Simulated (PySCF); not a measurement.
Ranking problems on computed properties.

All species are isolated and taken at one optimised geometry, non-relativistic unless stated. Electronic properties by PySCF.

The conformers computed, where there is a choice (atom-mapped SMILES and torsion angles):
- `[CH2:1][O:2][C:3](=[O:4])/[C:5]([CH3:6])=[CH:7]\[CH3:8]`: C1–O2–C3–O4 0°, O2–C3–C5–C6 -1°
- `[O:1]=[C:2]=[C:3]([CH:4][CH:5]([F:6])[F:7])[CH2:8][Cl:9]`: C2–C3–C4–C5 178°, C3–C4–C5–F6 -173°, C2–C3–C8–Cl9 -101°
- `[OH:1][CH2:2][SiH2:3]`: H–O1–C2–Si3 64°
- `[CH2:1]/[CH:2]=[CH:3]/[C:4](=[O:5])[OH:6]`: C2–C3–C4–O5 0°, H–O6–C4–C3 180°
- `[CH3:1][O:2][CH:3][CH2:4][C:5]1=[CH:6][C@H:7]1[OH:8]`: C1–O2–C3–C4 -23°, O2–C3–C4–C5 -73°, C3–C4–C5–C6 91°, H–O8–C7–C6 30°
- `[CH3:1][O:2][CH2:3][C:4](=[O:5])[C@@H:6]1[CH:7][CH2:8]1`: C1–O2–C3–C4 -74°, O2–C3–C4–O5 145°, C3–C4–C6–C7 -132°
- `[F:1][Si:2]([F:3])([SH:4])[S:5][SiH2:6]`: F1–Si2–S5–Si6 -59°, H–S4–Si2–F1 -127°
- `[CH2:1]/[C:2](=[CH:3]\[O:4][CH:5]=[O:6])[CH2:7][CH3:8]`: C2–C3–O4–C5 180°, C3–O4–C5–O6 0°, C1–C2–C7–C8 -95°
- `[CH2:1][O:2][CH2:3][CH2:4][C:5]1=[CH:6][C@H:7]1[OH:8]`: C1–O2–C3–C4 85°, O2–C3–C4–C5 -65°, C3–C4–C5–C6 -67°, H–O8–C7–C6 53°
- `[O:1]=[C:2]=[C:3]([CH:4][Cl:5])[CH2:6][CH:7]([F:8])[F:9]`: C2–C3–C4–Cl5 178°, C2–C3–C6–C7 -96°, C3–C6–C7–F8 -176°

Question: Rank by smallest rotational constant, highest first (GFN2-xTB).
A. `COCC(=O)[C@@H]1[CH]C1` [radical]
B. `S([Si](F)(S)F)[SiH2]` [radical]
C. `O=C(O)/C=C/[CH2]` [radical]
D. `FC(F)[CH]C(CCl)=C=O` [radical]
E. `CO[CH]CC1=C[C@H]1O` [radical]
F. `[CH2]OC(=O)/C(C)=C\C` [radical]
G. `C(O/C=C(/CC)[CH2])=O` [radical]
H. `C([SiH2])O` [radical]

Answer: H (4.930 GHz), C (1.709 GHz), A (1.212 GHz), F (1.085 GHz), E (0.994 GHz), G (0.899 GHz), B (0.838 GHz), D (0.661 GHz).

Question: Give the two extremes of that set in cm⁻¹.

Answer: `O=C=C([CH]C(F)F)CCl` [doublet state]: 0.0220 cm⁻¹; `OC[SiH2]` [doublet state]: 0.1644 cm⁻¹.

Question: Rank by isotropic g value, lowest first (unrestricted B3LYP/pcH-1, mean-field spin–orbit at GFN2-xTB geometries).
A. `O=C=C([CH]C(F)F)CCl` [radical]
B. `[CH2]OC(=O)/C(C)=C\C` [radical]
C. `O=C=C([CH]Cl)CC(F)F` [radical]
D. `CC1(C)CC(=O)[CH]O1` [radical]
E. `COCC(=O)[C@@H]1[CH]C1` [radical]
F. `[SiH2]S[Si](F)(S)F` [radical]
G. `[CH2]OCCC1=C[C@H]1O` [radical]

Answer: A (2.00141), E (2.00254), B (2.00284), G (2.00360), C (2.00384), D (2.00520), F (2.00537).

Time and hardware: 11 timed runs behind this (inputs of 8 to 17 atoms) took 5.8 s to 2.5 min of wall time each (median 77 s), on one thread of various AMD EPYC, Arm Neoverse and Intel Xeon processors. The hosts were shared with other jobs.
